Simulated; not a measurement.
Reactions of `BNB`.

Calculated with an electronic-structure code (gas phase, PBE0-D4/def2-TZVP geometries, no zero-point term in ΔE). CCSD(T)/CBS is the MP2 limit (def2-TZVPP, def2-QZVPP) plus CCSD(T) − MP2 in def2-TZVPP, frozen cores. This one scheme is used for every species, atoms too. Functionals use def2-TZVPP. Open shells (•) are unrestricted, without spin–orbit coupling. Spin–orbit coupling would lower the free atoms: a little for B. Bonds to Ge are less sure, by a few kJ/mol each and by 10 to 20 or more in all where they break to atoms, as the def2 sets lack core-valence functions. Scalar relativity is left out up to krypton. Each species was taken in one conformer, which may not be the lowest. Close contacts that the SMILES don't draw, and that count in the energies: Cl···B 2.12 Å in `BC(Cl)C(=C)F`.

| reaction | PBE0-D4 (kJ/mol) | HF/CBS(def2) (kJ/mol) | CCSD/CBS(def2) (kJ/mol) |
| --- | --- | --- | --- |
| `BNB` + `C[NH][GeH3]` → `BC[NH][GeH3]` + `BN` | 97 | 139 | 114 |
| `BNB` + `N[SiH3]` → `BN[SiH3]` + `BN` | -41 | -27 | -36 |
| `BNB` + `O[SiH](S)Cl` → `BO[SiH](S)Cl` + `BN` | -28 | -30 | -28 |
| `BNB` → 2 B• + 5 H• + N• | 2922 | 2259 | 2870 |
| `BNB` → `[BH2]`• + `B[NH]`• | 592 | 495 | 605 |
| `BNB` + `COCN` → `BNCOC` + `BN` | -46 | -32 | -41 |
| `BNB` → `BBN` | 119 | 137 | 128 |
| `BNB` + `C=C(F)CCl` → `BC(Cl)C(=C)F` + `BN` | 77 | 125 | 94 |
| `BNB` + `O[SiH2][GeH3]` → `BO[SiH2][GeH3]` + `BN` | -39 | -35 | -37 |

Task: Give the CCSD(T)/CBS values in the same order. (An estimate is asked.)

Result: Computed: 110, -38, -28, 2900, 612, -43, 128, 87, -38 kJ/mol.

Largest T1 diagnostic: 0.030, for `B[NH]`•, so its coupled-cluster energy is less sure.

Wall-clock times of runs on species here (3 to 13 atoms): PBE0-D4/def2-TZVPP single point (17 runs), 0.6 to 12 s each; PBE0-D4/def2-TZVP vibrational analysis (12 runs), 1.7 s to 6.2 min each. They ran on 2 to 4 threads of various AMD EPYC, Arm Neoverse and Intel Xeon processors (where recorded). Some hosts were shared, so the times are rough. The program was a development build.
